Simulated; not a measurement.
The numbers below are computed, except where a source is named.
Isoelectronic series with 2 electrons, all held in the configuration [He], which need not be the ground one along the series. Code: a radial shooting solver on a logarithmic mesh with Libxc functionals. Model: scalar-relativistic Kohn-Sham, PBE, spin-polarised, spherical densities, point nucleus. Total energies (hartree) and orbital eigenvalues (Ry) (* marks an orbital that is empty in some or all of the ions):

| ion | E (hartree) | 2s* | 1s |
|---|---|---|---|
| Sb49+ | -2663.90037 | -642.8220 | -2606.108 |
| Pr57+ | -3619.1864 | -881.4673 | -3550.897 |
| Ho65+ | -4748.5749 | -1166.311 | -4669.051 |
| Re73+ | -6070.8669 | -1503.269 | -5979.143 |
| Bi81+ | -7611.7107 | -1900.471 | -7506.501 |
| Pa89+ | -9407.1347 | -2369.426 | -9286.685 |
| Es97+ | -11510.0033 | -2927.156 | -11371.82 |
| Bh105+ | -14003.0242 | -3600.534 | -13843.36 |
| Mc113+ | -17028.9500 | -4436.375 | -16841.64 |

Run times: 9 timed runs behind this took 0.03 to 0.05 s of wall time each (median 0.04 s), on one thread (processor not recorded).
